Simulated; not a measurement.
PBE exchange is replaced step by step with exact exchange (0 % is PBE, 25 % PBE0; no dispersion term), basis def2-SVP. System: Fe(mmp)2 (C₁₀H₂₂FeO₄). Total charge 0; quintet. Geometry: r2SCAN-D4/def2-SVP, each spin state at its own.

Geometry of the quintet:

```xyz
37

Fe    0.117   -0.203    0.451
O     0.159    1.515    1.149
C     1.324    2.274    1.009
C     2.280    1.977    2.173
C     0.967    3.761    0.967
C     1.994    1.885   -0.327
O     1.997    0.456   -0.380
C     2.481   -0.120   -1.581
H     1.752    2.150    3.123
H     2.593    0.921    2.143
H     3.183    2.611    2.147
H     0.512    4.052    1.926
H     0.227    3.943    0.172
H     1.850    4.399    0.790
H     3.031    2.263   -0.412
H     1.398    2.273   -1.178
H     2.253   -1.193   -1.523
H     3.568    0.045   -1.681
H     1.966    0.313   -2.459
O     0.049   -1.876   -0.347
C    -1.188   -2.509   -0.488
C    -1.510   -3.307    0.784
C    -1.161   -3.426   -1.712
C    -2.263   -1.420   -0.705
O    -2.024   -0.410    0.278
C    -2.843    0.744    0.194
H    -0.680   -4.000    0.990
H    -1.607   -2.624    1.643
H    -2.443   -3.887    0.690
H    -0.415   -4.220   -1.553
H    -0.860   -2.850   -2.601
H    -2.139   -3.898   -1.903
H    -3.294   -1.809   -0.596
H    -2.151   -0.973   -1.714
H    -2.417    1.476    0.894
H    -3.885    0.501    0.466
H    -2.822    1.166   -0.828
```

A triplet lies near this restricted singlet, and broken spin symmetry wasn't tried.

HOMO and LUMO are taken over both spins.

```
exact exchange (%)  HOMO (eV)  LUMO (eV)  gap (eV)   ⟨S²⟩  singlet − quintet (kJ/mol)  triplet − quintet (kJ/mol)
                 5      -3.50      -1.85      1.65  6.014                       124.0                        24.3
                10      -3.95      -1.41      2.53  6.014                       142.5                        33.8
                15      -4.40      -0.97      3.43  6.013                       160.2                        43.3
                50      -7.50       1.31      8.82  6.012                       261.3                       102.0
```

(1) Fit a straight line to the column «triplet − quintet (kJ/mol)» against the share of exact exchange and predict its value at 35 %.

## Answers

(1) With x = exact exchange (%) and y = triplet − quintet (kJ/mol): mean x = 20, mean y = 50.85; Σ(x − x̄)(y − ȳ) = 2141, Σ(x − x̄)² = 1250; slope b = 1.713, intercept a = ȳ − b·x̄ = 16.59. The residuals of the fitted rows reach 1.0. At x = 35 the line gives 16.59 + (1.713 × 35) = 76.5; the run gave 78.7, 2.2 more than the line.

Time and hardware: 15 timed runs behind this (inputs of 37 atoms) took 8 to 30 s of wall time each (median 14 s), on one NVIDIA H100 GPU, with 2 threads of AMD EPYC 7R13. Launch command: `dft run in.yaml --threads 2 --pin off --events-out ev --progress --plain --max-ram 32768MiB --backend cuda --devices 0, --max-vram 18GiB`. The hosts and some GPUs were shared, and the program was a development build.
